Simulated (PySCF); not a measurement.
## Electric field gradients and quadrupole coupling constants

Species: Ga(AsH3)Et3, C₆H₁₈AsGa.
Cartesian coordinates in Å at the PBE0-D3(BJ)/def2-SVP level; atoms count from 1:
```
atom  x, y, z in Å
Ga1    0.017    0.014   -0.568
As2   -0.044   -0.047    2.186
H3    -1.080    0.739    2.964
H4     1.144    0.406    3.010
H5    -0.255   -1.353    2.925
C6     2.007   -0.041   -0.737
C7     2.673   -1.285   -0.159
H8     2.438    0.873   -0.293
H9     2.229    0.034   -1.818
H10    3.768   -1.295   -0.306
H11    2.503   -1.378    0.928
H12    2.280   -2.209   -0.615
C13   -0.924    1.767   -0.758
C14   -0.204    2.956   -0.131
H15   -1.947    1.675   -0.355
H16   -1.056    1.938   -1.843
H17   -0.741    3.910   -0.275
H18   -0.075    2.832    0.959
H19    0.807    3.089   -0.550
C20   -1.026   -1.668   -0.836
C21   -2.442   -1.648   -0.272
H22   -0.458   -2.524   -0.432
H23   -1.062   -1.838   -1.928
H24   -3.000   -2.579   -0.474
H25   -2.449   -1.511    0.824
H26   -3.038   -0.820   -0.691
```

Field gradients from the PBE0/pcSseg-1 (pcSseg-2 on Ga) density (PySCF, non-relativistic), principal values in atomic units, ordered |Vxx| ≤ |Vyy| ≤ |Vzz|:

```csv
atom,Vxx,Vyy,Vzz
Ga1,-1.6724,-1.6783,3.3507
As2,1.1029,1.1066,-2.2094
```

Task: Find the asymmetry η = (Vxx − Vyy)/Vzz and the couplings χ = eQV/h (234.96 MHz × Q in barn × V in au), with Q(69Ga) = 0.171 b, Q(75As) = 0.314 b.

Result: 
| atom | environment | nucleus | η | χzz (MHz) | χxx (MHz) | χyy (MHz) |
| --- | --- | --- | --- | --- | --- | --- |
| Ga1 | gallium bonded to As and 3 C | 69Ga | 0.00 | 134.6 | -67.2 | -67.4 |
| As2 | arsenic bonded to Ga and 3 H | 75As | 0.00 | -163.0 | 81.4 | 81.6 |

The gradient is axial or nearly so (η below 0.05) at Ga1 and As2. 

Task: What is Vzz at Ga1 in SI units (1 au = 9.71736 × 10²¹ V/m²)?

Result: 3.3507 au = 32.560 × 10²¹ V/m².

Task: And the gradient at the other heavy atoms, for which no coupling is worked out here?

Result: 
```json
{"atom": "C6", "environment": "carbon bonded to C, Ga and 2 H", "Vzz (au)": "-0.141", "η": "0.44"}
{"atom": "C7", "environment": "carbon bonded to C and 3 H", "Vzz (au)": "-0.031", "η": "0.92"}
{"atom": "C13", "environment": "carbon bonded to C, Ga and 2 H", "Vzz (au)": "-0.141", "η": "0.44"}
{"atom": "C14", "environment": "carbon bonded to C and 3 H", "Vzz (au)": "-0.031", "η": "0.90"}
{"atom": "C20", "environment": "carbon bonded to C, Ga and 2 H", "Vzz (au)": "-0.142", "η": "0.44"}
{"atom": "C21", "environment": "carbon bonded to C and 3 H", "Vzz (au)": "-0.031", "η": "0.91"}
```

Were the hydrogens deuterons (Q(2H) = 0.00286 b), χzz would run from 104 kHz (H4, H3 and H5) to 198 kHz (H22, H8 and H15).

Isolated species at its PBE0-D3(BJ)/def2-SVP geometry (one conformer only). The calculation is non-relativistic, for gallium and arsenic too. These gradients aren't converged with respect to the basis.

The run behind these numbers computed NMR shieldings as well. Time: 2.6 min wall, 5.9 min CPU (with the writing of density and orbital grids); peak memory 2.5 GiB. Hardware: 2 threads of an Intel Xeon Platinum 8175M at 2.50 GHz, shared host with 32 logical CPUs at a one-minute load of 30.
